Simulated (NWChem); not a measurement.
```
        SMILES  formula  geometry optimised at
-  -----------  -------  ---------------------
A       [BiH3]     BiH3          PBE0/def2-SVP
B       [GaH3]     GaH3          PBE0/def2-SVP
C       [AsH3]     AsH3          PBE0/def2-SVP
D  F[SiH](Br)F  SiHBrF2          PBE0/def2-SVP
```

### Question
Rank by vertical ionisation energy (ΔSCF), lowest first, as NWChem gives it at CAM-B3LYP/def2-SVP; def2 core potentials past Kr.

### Answer
A (10.10 eV), C (10.48 eV), B (11.30 eV), D (11.89 eV)
